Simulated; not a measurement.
`FB(F)I` + CH₄ → `CB(F)I` + H–F at 600 K and 1 bar (formal exchange of groups at a B–F bond).

Computed with an electronic-structure code on PBE0-D4/def2-TZVP structures; ΔE is electronic, products minus reactants. CCSD(T)/CBS adds triple-zeta CCSD(T) − MP2 to the extrapolated MP2 energy (def2 sets, frozen cores). This one scheme is used for every species. Elements past krypton have def2 core potentials. For I outer-core shells are correlated without core-valence functions, which leaves a few kJ/mol of doubt a bond.

```json
{"species": "`FB(F)I`", "CCSD(T)/CBS energy (Eh)": "-521.96394", "H − E (kJ/mol)": "59.1", "S (J/(mol·K))": "341.4"}
{"species": "CH₄", "CCSD(T)/CBS energy (Eh)": "-40.46206", "H − E (kJ/mol)": "140.4", "S (J/(mol·K))": "215.7"}
{"species": "`CB(F)I`", "CCSD(T)/CBS energy (Eh)": "-461.98270", "H − E (kJ/mol)": "158.3", "S (J/(mol·K))": "395.0"}
{"species": "H–F", "CCSD(T)/CBS energy (Eh)": "-100.39570", "H − E (kJ/mol)": "42.3", "S (J/(mol·K))": "194.0"}
```

H − E and S are ideal-gas, rigid-rotor, harmonic terms from PBE0-D4/def2-TZVP, for one conformer and one mirror image of each species. 1 Eh = 2625.50 kJ/mol, R = 8.31446 J/(mol·K).

Task: By hand: ΔE, ΔH, ΔS and ΔG.

Result: ΔE = (-461.98270) + (-100.39570) − (-521.96394) − (-40.46206) = 0.04760 Eh = 125.0 kJ/mol. Δ(H − E) = 158.3 + 42.3 − 59.1 − 140.4 = 1.1, so ΔH = 126.1 kJ/mol. ΔS = 395.0 + 194.0 − 341.4 − 215.7 = 31.9 J/(mol·K). ΔG = 126.1 − 600 × (31.9)/1000 = 107.0 kJ/mol.

Task: By hand: the equilibrium constant, and the temperature at which ΔG would vanish if ΔH and ΔS stayed fixed.

Result: log₁₀ K = −ΔG/(RT ln 10) = -9.3. ΔG = 0 at ΔH/ΔS = 3953 K, far beyond where these terms or the molecules hold.

ΔH outweighs TΔS. A doubt of 5 kJ/mol in ΔE shifts log₁₀ K by 0.4 here. Other conformers and mirror images would add mixing entropy, several J/(mol·K) or more a flexible species. Modes under 60 cm⁻¹, often nearly free rotors, make the harmonic entropy too high. These are equilibria of isolated gas molecules and say nothing of rates. Largest T1 diagnostic: 0.011 (customary marks: 0.02 for closed shells, 0.045 for open ones).

Wall-clock times of runs on species here (2 to 7 atoms): PBE0-D4/def2-TZVP relaxation (4 runs), 0.76 s to 2.2 min each; PBE0-D4/def2-TZVP vibrational analysis (4 runs), 1.2 s to 2.7 min each. They ran on 2 threads (processor not recorded). The program was a development build.
